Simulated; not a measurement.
Results of a calculation; reference values are marked as such.
The protactinium ion Pa36+, 55 electrons, occupied as [Kr] 4d10 4f9. Code: a radial shooting solver on a logarithmic mesh with Libxc functionals. Model: scalar-relativistic Kohn-Sham, exchange-only LDA, spin-polarised, spherical densities, point nucleus; open shells are filled with parallel spins first (spin-orbit coupling, left out, can overturn this in heavy ions).

Radial electron density D(r) = 4 pi r^2 rho(r):

r (bohr)  D(r) (e/bohr)  spin D(r)
0.001013          21.33  -0.000305
0.001287          29.01  -0.000411
0.001637          38.90  -0.000545
0.002081          51.26  -0.000707
0.002645          66.05  -0.000894
0.003389          83.31   -0.00110
0.004309          100.6   -0.00130
0.005477          116.1   -0.00149
0.006963          127.1   -0.00167
0.008923          130.8   -0.00194
0.01134           126.5   -0.00250
0.01442           118.4   -0.00375
0.01833           114.9   -0.00603
0.0233            125.1   -0.00918
0.02986           150.4    -0.0114
0.03796           173.6   -0.00692
0.04826           174.4     0.0192
0.06135           152.9      0.116
0.07862           140.3      0.464
0.09995           157.4       1.47
0.1271            166.5       3.89
0.1615            131.7       8.29
0.2053            95.42       13.8
0.2631            101.3       17.4
0.3345            100.5       15.4
0.4252            59.98       9.09
0.5406            19.09       3.29
0.6927            2.749      0.598
0.8806           0.1782     0.0505
1.119          0.004147    0.00149

D(r) has 4 maxima, at r = 0.00878, 0.0431, 0.120, 0.299 bohr, and minima at 0.0176, 0.0768, 0.221 bohr, inside which lie 1.84, 10.93, 30.29 electrons.

The calculation behind this took 0.23 s on one thread (processor not recorded).
